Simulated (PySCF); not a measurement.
PySCF input file for C₄H₉FSi, SMILES [SiH](C)(/C=C\F)C, PBE/def2-TZVP. Geometry: PBE0-D3(BJ)/def2-SVP. The structure was generated by enumeration; whether it is a known compound was not checked. The values are those of a single conformer.

```python
import numpy as np
from pyscf import gto, scf, dft, lo
from pyscf.data import radii
from pyscf.prop.polarizability import rks as pol

mol = gto.M(
    atom='''
    C    -1.24021334    0.50963787    1.54511024
    Si   -0.90063275   -0.50442278    0.00000000
    C    -1.24021334    0.50963786   -1.54511024
    C     0.88338529   -1.10423861    0.00000000
    C     1.93032112   -0.28512706    0.00000000
    F     1.78875793    1.04626472   -0.00000000
    H    -2.27983533    0.87257890    1.56061787
    H    -1.07024942   -0.08585945    2.45497577
    H    -0.56849119    1.38134968    1.57705036
    H    -1.76597358   -1.72764993    0.00000000
    H    -0.56849119    1.38134967   -1.57705036
    H    -2.27983532    0.87257890   -1.56061788
    H    -1.07024942   -0.08585945   -2.45497577
    H     1.12542931   -2.17165302   -0.00000000
    H     2.98805489   -0.57075929   -0.00000000
    ''',
    basis='def2-TZVP',
    charge=0,
    spin=0,
    symmetry=True,
    max_memory=1600,
    verbose=4,
)
mf = dft.RKS(mol, xc='pbe').density_fit(auxbasis='def2-universal-jkfit')
mf.grids.level = 3
mf.conv_tol = 1e-10
mf.max_cycle = 100
mf.kernel()
mf.analyze()

# [left out here: the lines that compute and print the populations, bond orders and multipoles]
```

Output:

```
PySCF version 2.14.0

[INPUT] verbose = 4
[INPUT] num. atoms = 15
[INPUT] num. electrons = 56
[INPUT] charge = 0
[INPUT] spin (= nelec alpha-beta = 2S) = 0
[INPUT] symmetry True subgroup None
[INPUT] Mole.unit = angstrom
[INPUT] Symbol           X                Y                Z      unit          X                Y                Z       unit  Magmom
[INPUT]  1 C     -1.240213340000   0.509637870000   1.545110240000 AA   -2.343663548632   0.963075997007   2.919835185861 Bohr   0.0
[INPUT]  2 Si    -0.900632750000  -0.504422780000   0.000000000000 AA   -1.701949236314  -0.953220905192   0.000000000000 Bohr   0.0
[INPUT]  3 C     -1.240213340000   0.509637860000  -1.545110240000 AA   -2.343663548632   0.963075978109  -2.919835185861 Bohr   0.0
[INPUT]  4 C      0.883385290000  -1.104238610000   0.000000000000 AA    1.669356260569  -2.086708549070   0.000000000000 Bohr   0.0
[INPUT]  5 C      1.930321120000  -0.285127060000   0.000000000000 AA    3.647778249264  -0.538812054102   0.000000000000 Bohr   0.0
[INPUT]  6 F      1.788757930000   1.046264720000   0.000000000000 AA    3.380262590844   1.977153774595   0.000000000000 Bohr   0.0
[INPUT]  7 H     -2.279835330000   0.872578900000   1.560617870000 AA   -4.308264382807   1.648935143074   2.949140359402 Bohr   0.0
[INPUT]  8 H     -1.070249420000  -0.085859450000   2.454975770000 AA   -2.022478288775  -0.162250845706   4.639231847743 Bohr   0.0
[INPUT]  9 H     -0.568491190000   1.381349680000   1.577050360000 AA   -1.074292653328   2.610372577456   2.980193265047 Bohr   0.0
[INPUT] 10 H     -1.765973580000  -1.727649930000   0.000000000000 AA   -3.337206409418  -3.264785206824   0.000000000000 Bohr   0.0
[INPUT] 11 H     -0.568491190000   1.381349670000  -1.577050360000 AA   -1.074292653328   2.610372558558  -2.980193265047 Bohr   0.0
[INPUT] 12 H     -2.279835320000   0.872578900000  -1.560617880000 AA   -4.308264363910   1.648935143074  -2.949140378299 Bohr   0.0
[...]
pop of  0 C 4s            0.00246
pop of  0 C 5s            0.00018
pop of  0 C 2px           1.13697
pop of  0 C 2py           1.16421
pop of  0 C 2pz           1.19578
pop of  0 C 3px           0.00131
pop of  0 C 3py           0.00145
pop of  0 C 3pz           0.00153
pop of  0 C 4px           0.00032
pop of  0 C 4py           0.00027
pop of  0 C 4pz           0.00019
pop of  0 C 3dxy          0.00077
pop of  0 C 3dyz          0.00089
pop of  0 C 3dz^2         0.00050
pop of  0 C 3dxz          0.00029
pop of  0 C 3dx2-y2       0.00061
pop of  0 C 4dxy          0.00026
pop of  0 C 4dyz          0.00018
pop of  0 C 4dz^2         0.00035
pop of  0 C 4dxz          0.00020
pop of  0 C 4dx2-y2       0.00012
pop of  0 C 4f-3          0.00035
pop of  0 C 4f-2          0.00002
pop of  0 C 4f-1          0.00115
pop of  0 C 4f+0          0.00002
pop of  0 C 4f+1          0.00014
pop of  0 C 4f+2          0.00003
pop of  0 C 4f+3          0.00048
pop of  1 Si 1s           1.99998
pop of  1 Si 2s           1.99956
pop of  1 Si 3s           1.01471
pop of  1 Si 4s           0.00275
pop of  1 Si 5s           0.00030
pop of  1 Si 2px          1.99978
pop of  1 Si 2py          1.99978
pop of  1 Si 2pz          1.99979
pop of  1 Si 3px          0.71514
pop of  1 Si 3py          0.76144
pop of  1 Si 3pz          0.70013
pop of  1 Si 4px          0.00573
pop of  1 Si 4py          0.00573
pop of  1 Si 4pz          0.00532
pop of  1 Si 5px          0.00110
pop of  1 Si 5py          0.00088
pop of  1 Si 5pz          0.00098
pop of  1 Si 6px          0.00013
pop of  1 Si 6py          0.00012
pop of  1 Si 6pz          0.00015
pop of  1 Si 3dxy         0.00531
pop of  1 Si 3dyz         0.00575
pop of  1 Si 3dz^2        0.00564
pop of  1 Si 3dxz         0.00399
pop of  1 Si 3dx2-y2      0.00397
pop of  1 Si 4dxy         0.00301
pop of  1 Si 4dyz         0.00153
pop of  1 Si 4dz^2        0.00249
pop of  1 Si 4dxz         0.00110
pop of  1 Si 4dx2-y2      0.00127
pop of  1 Si 4f-3         0.00028
pop of  1 Si 4f-2         0.00009
pop of  1 Si 4f-1         0.00079
pop of  1 Si 4f+0         0.00004
pop of  1 Si 4f+1         0.00032
pop of  1 Si 4f+2         0.00010
pop of  1 Si 4f+3         0.00049
pop of  2 C 1s            1.99985
pop of  2 C 2s            1.08495
pop of  2 C 3s            0.00161
pop of  2 C 4s            0.00246
pop of  2 C 5s            0.00018
pop of  2 C 2px           1.13697
pop of  2 C 2py           1.16421
pop of  2 C 2pz           1.19578
pop of  2 C 3px           0.00131
pop of  2 C 3py           0.00145
pop of  2 C 3pz           0.00153
pop of  2 C 4px           0.00032
pop of  2 C 4py           0.00027
pop of  2 C 4pz           0.00019
pop of  2 C 3dxy          0.00077
pop of  2 C 3dyz          0.00089
pop of  2 C 3dz^2         0.00050
pop of  2 C 3dxz          0.00029
pop of  2 C 3dx2-y2       0.00061
pop of  2 C 4dxy          0.00026
pop of  2 C 4dyz          0.00018
pop of  2 C 4dz^2         0.00035
pop of  2 C 4dxz          0.00020
pop of  2 C 4dx2-y2       0.00012
pop of  2 C 4f-3          0.00035
pop of  2 C 4f-2          0.00002
pop of  2 C 4f-1          0.00115
pop of  2 C 4f+0          0.00002
pop of  2 C 4f+1          0.00014
pop of  2 C 4f+2          0.00003
pop of  2 C 4f+3          0.00048
pop of  3 C 1s            1.99985
pop of  3 C 2s            1.06788
pop of  3 C 3s            0.00292
pop of  3 C 4s            0.00152
pop of  3 C 5s            0.00017
pop of  3 C 2px           1.16048
pop of  3 C 2py           1.10920
pop of  3 C 2pz           1.05737
pop of  3 C 3px           0.00321
pop of  3 C 3py           0.00349
pop of  3 C 3pz           0.00460
pop of  3 C 4px           0.00093
pop of  3 C 4py           0.00087
pop of  3 C 4pz           0.00040
pop of  3 C 3dxy          0.00149
pop of  3 C 3dyz          0.00025
pop of  3 C 3dz^2         0.00230
pop of  3 C 3dxz          0.00034
pop of  3 C 3dx2-y2       0.00058
pop of  3 C 4dxy          0.00027
pop of  3 C 4dyz          0.00012
pop of  3 C 4dz^2         0.00017
pop of  3 C 4dxz          0.00025
pop of  3 C 4dx2-y2       0.00068
pop of  3 C 4f-3          0.00087
pop of  3 C 4f-2          0.00001
pop of  3 C 4f-1          0.00049
pop of  3 C 4f+0          0.00035
pop of  3 C 4f+1          0.00058
pop of  3 C 4f+2          0.00005
pop of  3 C 4f+3          0.00038
pop of  4 C 1s            1.99986
pop of  4 C 2s            0.97158
pop of  4 C 3s            0.00605
pop of  4 C 4s            0.00067
pop of  4 C 5s            0.00014
pop of  4 C 2px           1.10783
pop of  4 C 2py           0.70754
pop of  4 C 2pz           1.00294
pop of  4 C 3px           0.00566
pop of  4 C 3py           0.01271
pop of  4 C 3pz           0.00070
pop of  4 C 4px           0.00096
pop of  4 C 4py           0.00047
pop of  4 C 4pz           0.00029
pop of  4 C 3dxy          0.00390
pop of  4 C 3dyz          0.00362
pop of  4 C 3dz^2         0.00164
pop of  4 C 3dxz          0.00032
pop of  4 C 3dx2-y2       0.00172
pop of  4 C 4dxy          0.00011
pop of  4 C 4dyz          0.00004
pop of  4 C 4dz^2         0.00005
pop of  4 C 4dxz          0.00008
pop of  4 C 4dx2-y2       0.00069
pop of  4 C 4f-3          0.00075
pop of  4 C 4f-2          0.00001
pop of  4 C 4f-1          0.00044
pop of  4 C 4f+0          0.00036
pop of  4 C 4f+1          0.00072
pop of  4 C 4f+2          0.00008
pop of  4 C 4f+3          0.00049
pop of  5 F 1s            1.99995
pop of  5 F 2s            1.82880
pop of  5 F 3s            0.00433
pop of  5 F 4s            0.00058
pop of  5 F 5s            0.00002
pop of  5 F 2px           1.95180
pop of  5 F 2py           1.55087
pop of  5 F 2pz           1.89300
pop of  5 F 3px           0.00373
pop of  5 F 3py           0.00144
pop of  5 F 3pz           0.00174
pop of  5 F 4px           0.00011
pop of  5 F 4py           0.00011
pop of  5 F 4pz           0.00011
pop of  5 F 3dxy          0.00120
pop of  5 F 3dyz          0.00139
pop of  5 F 3dz^2         0.00108
pop of  5 F 3dxz          0.00002
pop of  5 F 3dx2-y2       0.00304
pop of  5 F 4dxy          0.00011
pop of  5 F 4dyz          0.00010
pop of  5 F 4dz^2         0.00014
pop of  5 F 4dxz          0.00000
pop of  5 F 4dx2-y2       0.00035
pop of  5 F 4f-3          0.00014
pop of  5 F 4f-2          0.00000
pop of  5 F 4f-1          0.00008
pop of  5 F 4f+0          0.00003
pop of  5 F 4f+1          0.00000
pop of  5 F 4f+2          0.00004
pop of  5 F 4f+3          0.00006
pop of  6 H 1s            0.86427
pop of  6 H 2s            0.00351
pop of  6 H 3s            0.00229
pop of  6 H 2px           0.00046
pop of  6 H 2py           0.00012
pop of  6 H 2pz           0.00011
pop of  7 H 1s            0.86108
pop of  7 H 2s            0.00368
pop of  7 H 3s            0.00234
pop of  7 H 2px           0.00005
pop of  7 H 2py           0.00021
pop of  7 H 2pz           0.00041
pop of  8 H 1s            0.86014
pop of  8 H 2s            0.00379
pop of  8 H 3s            0.00245
pop of  8 H 2px           0.00023
pop of  8 H 2py           0.00036
pop of  8 H 2pz           0.00012
pop of  9 H 1s            1.10432
pop of  9 H 2s            0.00248
pop of  9 H 3s            0.00054
pop of  9 H 2px           0.00105
pop of  9 H 2py           0.00191
pop of  9 H 2pz           0.00007
pop of  10 H 1s           0.86014
pop of  10 H 2s           0.00379
pop of  10 H 3s           0.00245
pop of  10 H 2px          0.00023
pop of  10 H 2py          0.00036
pop of  10 H 2pz          0.00012
pop of  11 H 1s           0.86427
pop of  11 H 2s           0.00351
pop of  11 H 3s           0.00229
pop of  11 H 2px          0.00046
pop of  11 H 2py          0.00012
pop of  11 H 2pz          0.00011
pop of  12 H 1s           0.86108
pop of  12 H 2s           0.00368
pop of  12 H 3s           0.00234
pop of  12 H 2px          0.00005
pop of  12 H 2py          0.00021
pop of  12 H 2pz          0.00041
pop of  13 H 1s           0.84728
pop of  13 H 2s           0.00440
pop of  13 H 3s           0.00258
pop of  13 H 2px          0.00010
pop of  13 H 2py          0.00060
pop of  13 H 2pz          0.00031
pop of  14 H 1s           0.86898
pop of  14 H 2s           0.00613
pop of  14 H 3s           0.00323
pop of  14 H 2px          0.00085
pop of  14 H 2py          0.00041
pop of  14 H 2pz          0.00019
 [note: PySCF takes these on meta-Lowdin orbitals]
 ** Mulliken atomic charges  **
charge of    0C =     -0.59743
charge of    1Si =      0.75034
charge of    2C =     -0.59743
charge of    3C =     -0.42208
charge of    4C =      0.16761
charge of    5F =     -0.24437
charge of    6H =      0.12923
charge of    7H =      0.13223
charge of    8H =      0.13292
charge of    9H =     -0.11037
charge of   10H =      0.13292
charge of   11H =      0.12923
charge of   12H =      0.13223
charge of   13H =      0.14473
charge of   14H =      0.12021
Dipole moment(X, Y, Z, Debye):  0.43216, -0.43683,  0.00000
Mulliken charges [-0.4564  0.2867 -0.4564 -0.2608  0.0616 -0.1609  0.1283  0.1318  0.1374
 -0.0436  0.1374  0.1283  0.1318  0.1241  0.1107] spin [0. 0. 0. 0. 0. 0. 0. 0. 0. 0. 0. 0. 0. 0. 0.]
lowdin charges [-0.4449  0.2567 -0.4449 -0.2898 -0.3156  0.1919  0.1306  0.132   0.1329
 -0.021   0.1329  0.1306  0.132   0.1529  0.1237] spin [0. 0. 0. 0. 0. 0. 0. 0. 0. 0. 0. 0. 0. 0. 0.]
meta_lowdin charges [-0.5974  0.7503 -0.5974 -0.4221  0.1676 -0.2444  0.1292  0.1322  0.1329
 -0.1104  0.1329  0.1292  0.1322  0.1447  0.1202] spin [0. 0. 0. 0. 0. 0. 0. 0. 0. 0. 0. 0. 0. 0. 0.]
IAO charges [-0.7298  0.9163 -0.7298 -0.5008  0.1505 -0.2541  0.1574  0.1608  0.1611
 -0.1354  0.1611  0.1574  0.1608  0.1746  0.1498] spin [0. 0. 0. 0. 0. 0. 0. 0. 0. 0. 0. 0. 0. 0. 0.]
bond order C1-Si2: Mayer 1.004, Wiberg (Lowdin) 1.194
bond order Si2-C3: Mayer 1.004, Wiberg (Lowdin) 1.194
bond order Si2-C4: Mayer 0.939, Wiberg (Lowdin) 1.058
bond order Si2-C5: Mayer 0.065, Wiberg (Lowdin) 0.248
bond order C4-C5: Mayer 1.871, Wiberg (Lowdin) 2.143
bond order C4-F6: Mayer 0.004, Wiberg (Lowdin) 0.192
bond order C5-F6: Mayer 1.072, Wiberg (Lowdin) 1.765
bond order C1-H7: Mayer 0.947, Wiberg (Lowdin) 0.900
bond order C1-H8: Mayer 0.949, Wiberg (Lowdin) 0.901
bond order C1-H9: Mayer 0.945, Wiberg (Lowdin) 0.897
bond order Si2-H10: Mayer 0.950, Wiberg (Lowdin) 0.875
bond order C3-H11: Mayer 0.945, Wiberg (Lowdin) 0.897
bond order C3-H12: Mayer 0.947, Wiberg (Lowdin) 0.900
bond order C3-H13: Mayer 0.949, Wiberg (Lowdin) 0.901
bond order C4-H14: Mayer 0.911, Wiberg (Lowdin) 0.821
bond order C5-H14: Mayer 0.027, Wiberg (Lowdin) 0.139
bond order C4-H15: Mayer -0.025, Wiberg (Lowdin) 0.109
bond order C5-H15: Mayer 0.972, Wiberg (Lowdin) 0.873
dipole / D [ 0.4322 -0.4368  0.    ] traceless quadrupole (Buckingham) / D A [[ 3.3434 -4.7255 -0.    ]
 [-4.7255 -1.4948 -0.    ]
 [-0.     -0.     -1.8486]]
ESP charges [-0.827   1.0124 -0.827  -0.642   0.1703 -0.1559  0.185   0.1875  0.2156
 -0.2205  0.2156  0.185   0.1875  0.2018  0.1116]
Isotropic polarizability 76.7207450396
Polarizability anisotropy 13.9711061931
```

Self-consistency was reached.
